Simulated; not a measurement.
Stepwise reaction of `C=[CH][Al]([Cl])[Cl]` with hydrogen, as a gas-phase model of exchange steps in deposition or etching. ΔE in kJ/mol; ΔG adds harmonic PBE0-D4 terms to CCSD(T)/CBS, at 1 bar.

Gas-phase electronic energies from the program, PBE0-D4/def2-TZVP geometries. CBS: MP2 limit from def2 TZ/QZ plus the TZ coupled-cluster correction, frozen cores. This one scheme is used for every species. Functionals use def2-TZVPP. B3LYP here is the variant with VWN-RPA as its local correlation; programs differ in this. Each species was taken in one conformer, which may not be the lowest.

```json
{"step": "1", "reaction": "`C=[CH][Al]([Cl])[Cl]` + H₂ → `C=[CH][AlH][Cl]` + HCl", "PBE-D4": "144.1", "B3LYP-D4": "145.8", "ωB97M-V": "145.8", "CCSD(T)/CBS": "147.9", "ΔG(500 K)": "139.4"}
{"step": "2", "reaction": "`C=[CH][AlH][Cl]` + H₂ → `C=[CH][AlH2]` + HCl", "PBE-D4": "151.8", "B3LYP-D4": "153.5", "ωB97M-V": "153.9", "CCSD(T)/CBS": "155.7", "ΔG(500 K)": "146.1"}
```

Question: By hand: ΔE of the 2 steps together at CCSD(T)/CBS.

Answer: (147.9) + (155.7) = 303.6 kJ/mol, or 151.8 kJ/mol a step.

In ΔE each step is higher than the one before. All are uphill at CCSD(T)/CBS. ΔG lies between 139.4 and 146.1 kJ/mol a step. PBE-D4 differs from CCSD(T)/CBS by -3.9 to -3.8 kJ/mol a step. Isolated molecules leave out the surface, adducts and barriers. Largest T1 diagnostic: 0.011.

Wall-clock times of runs on species here (2 to 8 atoms): PBE-D4/def2-TZVPP single point (5 runs), 0.1 to 4.9 s each; B3LYP-D4/def2-TZVPP single point (5 runs), 0.1 to 10 s each; PBE0-D4/def2-TZVP relaxation (5 runs), 0.15 to 58 s each; PBE0-D4/def2-TZVP vibrational analysis (5 runs), 0.15 s to 4.3 min each. They ran on 2 threads (processor not recorded). The program was a development build.
